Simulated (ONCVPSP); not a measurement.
Cs (Z = 55): ONCV pseudisation with LDA (Perdew-Wang 92), fully relativistic reference atom.

ONCVPSP 4.0.1 input, shortened (lines: element, Z, core and valence counts, functional; n l f; lmax; l rc ep ncon nbas qcut; lloc lpopt rc5 dvloc0; l nproj debl; icmod fcfact rcfact), LDA (Perdew-Wang 92), fully relativistic:

```
  Cs 55.00   10    2  -001012      upf
    1    0    2.00
    2    0    2.00
    2    1    6.00
    3    0    2.00
    3    1    6.00
    3    2   10.00
    4    0    2.00
    4    1    6.00
    4    2   10.00
    5    0    2.00
    5    1    6.00
    6    0    1.00
    3
    0    3.20    0.00    5    9    2.50
    1    2.45    0.00    5    9    5.00
    2    3.45    0.12    4    7    3.10
    3    2.85    0.04    4    7    4.00
    4    5    2.30    0.00
    0    1    2.40
    1    2    0.30
    2    2    0.50
    3    2    0.40
    3    2.75    1.45
```

Open shells are filled in proportion to 2j + 1.

(1) Does this generation succeed?

Answers

(1) No. ONCVPSP 4.0.1 stopped with "optimize: ERROR ps0norm > uunorm, code will stop": the continuity conditions at rc already need more norm inside rc than the all-electron wave has, so norm conservation cannot be met. It happened in the s channel.

The ONCVPSP run behind this lasted 0.72 s of wall time on one thread (processor not recorded).
